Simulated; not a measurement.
Calculated with an electronic-structure code (gas phase, PBE0-D4/def2-TZVP geometries, no zero-point term in ΔE). CBS: MP2 limit from def2 TZ/QZ plus the TZ coupled-cluster correction, frozen cores. Functionals use def2-TZVPP. B3LYP here is the variant with VWN-RPA as its local correlation; programs differ in this. For As outer-core shells are correlated without core-valence functions, which leaves a few kJ/mol of doubt a bond. Scalar relativity is left out up to krypton. Each species was taken in one conformer, which may not be the lowest.

Reaction (cleavage of the Si–Si bond): `[SiH3][Si]1([SiH3])BC1` + `CO[AsH2]` → `CO[AsH][SiH3]` + `[SiH3][SiH]1BC1`

Q: Is it downhill or uphill in electronic energy at CCSD(T)/CBS, and by how much? (Best estimate.)

A: The calculation gave: Nearly level: ΔE = 0.0 kcal/mol.

Q: What do these levels give: B3LYP-D4, ωB97M-V, B2PLYP, r2SCAN, PBE0, SCS-MP2/def2-TZVPP? (An estimate is asked.)

A: The calculation gave: B3LYP-D4 -0.1, ωB97M-V -0.6, B2PLYP -0.4, r2SCAN 0.5, PBE0 0.6, SCS-MP2/def2-TZVPP -0.2 kcal/mol.

Largest T1 diagnostic among the species: 0.015.

In def2-TZVPP, CCSD(T) changes the Hartree–Fock value by +1.7 kcal/mol (the triples alone add +0.4 kcal/mol) and MP2 changes it by +1.2 kcal/mol.

Wall times of runs on species here (8 to 14 atoms): PBE0-D4/def2-TZVPP single point (4 runs), 2.4 to 8 s each on 2 to 4 threads; CCSD(T)/def2-TZVPP single point (4 runs), 6 s to 7.4 min each on 2 to 4 threads, plus one NVIDIA H100 GPU for one of the runs. They ran on Arm Neoverse V2 or Intel Xeon Platinum 8375C (where recorded). Some hosts and some GPUs were shared, and the program was a development build.
